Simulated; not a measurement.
Neutral protactinium, configuration [Rn] 5f2 6d1 7s2.

All-electron calculation, non-relativistic Kohn-Sham, LB94 model potential, spin-polarised, spherical densities, point nucleus; open shells are filled with parallel spins first (spin-orbit coupling, left out, can overturn this in heavy ions); relativity is left out, which matters for an element this heavy. Program: a radial shooting solver on a logarithmic mesh with Libxc functionals.

Energy parts (Ry):
kinetic: 50110.2631
electron-nucleus: -118812.7469
Hartree: 19536.5529
(The LB94 potential has no energy functional, so no total or exchange-correlation energy is given.)

Orbitals (lengths in bohr, moments of r in powers of bohr; <r^-3> diverges for s and p1/2; r(max) is where P^2 peaks):
orbital  occ.  eigenvalue (Ry)   r(max)  <r^-3>
1s down     1        -7234.135  0.01103       -
1s up       1        -7234.135  0.01103       -
2s down     1        -1252.737  0.05969       -
2s up       1        -1252.737  0.05969       -
2p down     3        -1212.087  0.04618   27300
2p up       3        -1212.087  0.04618   27300
3s up       1        -315.0427   0.1615       -
3s down     1        -315.0349   0.1614       -
3p up       3        -295.0554   0.1513    6161
3p down     3        -295.0488   0.1513    6162
3d up       5        -257.5753   0.1179    1120
3d down     5        -257.5713   0.1179    1120
4s up       1        -79.25306   0.3534       -
4s down     1        -79.24660   0.3534       -
4p up       3        -70.04650   0.3502    1565
4p down     3        -70.03986   0.3502    1564
4d up       5        -52.87223   0.3380   261.3
4d down     5        -52.86473   0.3380   261.1
4f up       7        -29.13890   0.2870   66.87
4f down     7        -29.12951   0.2870   66.84
5s up       1        -17.39713   0.7296       -
5s down     1        -17.38965   0.7294       -
5p up       3        -13.88589   0.7538   369.2
5p down     3        -13.87486   0.7535   370.3
5d up       5         -7.78264   0.8159   50.65
5d down     5         -7.76233   0.8152   50.90
6s up       1         -2.91095    1.558       -
6s down     1         -2.85296    1.558       -
6p up       3         -1.91833    1.716   62.13
6p down     3         -1.86454    1.719   61.54
5f up       2         -1.04295    1.028   6.322
5f down     0         -0.99954    1.024   6.403
6d up       1         -0.55892    2.294   4.495
6d down     0         -0.51512    2.303   4.413
7s up       1         -0.46556    3.832       -
7s down     1         -0.42548    3.863       -

The highest occupied level is 7s down at -5.789 eV. The configuration is held as typed, so some empty levels lie below it. Spin moment in Bohr magnetons: 3. Summed over all electrons, <r^2> = 110.0 bohr^2, which gives a Langevin (diamagnetic) susceptibility term of -87.1 x 10^-6 cm^3/mol.

Time and hardware: the calculation behind this needed 3.6 s (wall time) on one thread (processor not recorded).
